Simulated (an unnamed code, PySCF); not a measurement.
In(H)(F)2(AsH3) (AsF2H4In), SMILES [AsH3].[F][InH][F] (of its parts, which are bonded in the computed structure), neutral, multiplicity 1.

Geometry optimised at B3LYP-D3(BJ)/def2-SVP. The structure was generated by enumeration; whether it is a known compound was not checked. The def2 effective core potentials stand for the cores of In; spin–orbit coupling is left out.

Vertical ionisation energy (IE) and electron affinity (EA) in eV. Rows of orbital energies are one-electron estimates. Where ΔSCF, EOM or ADC give a negative EA the extra electron is unbound and the value depends on the basis.

| level | IE | EA |
|---|---|---|
| −ε(HOMO), −ε(LUMO), CAM-B3LYP/def2-TZVP (PySCF) | 10.07 | 0.28 |
| −ε(HOMO), −ε(LUMO), PBE/def2-TZVP (PySCF) | ___ | ___ |
| ΔSCF, PBE0/def2-SVPD (unnamed code), final states of multiplicity 2 and 2 | 10.76 | -0.27 |
| ΔSCF, PBE/def2-SVPD (unnamed code), final states of multiplicity 2 and 2 | 10.23 | -0.05 |

### Question
Fill in the missing entries. (The exact figures need the calculation; the answer reports its results.)

### Answer

- −ε(HOMO), −ε(LUMO), PBE/def2-TZVP (PySCF), IE: 7.36
- −ε(HOMO), −ε(LUMO), PBE/def2-TZVP (PySCF), EA: 2.13

### Question
What vertical singlet–triplet gap does ΔSCF give with PBE0/def2-SVPD (unnamed code) and with PBE/def2-SVPD (unnamed code)? (An estimate is asked for; the answer gives what the named calculation found.)

### Answer
5.71 and 5.05 eV (triplet above singlet where positive).
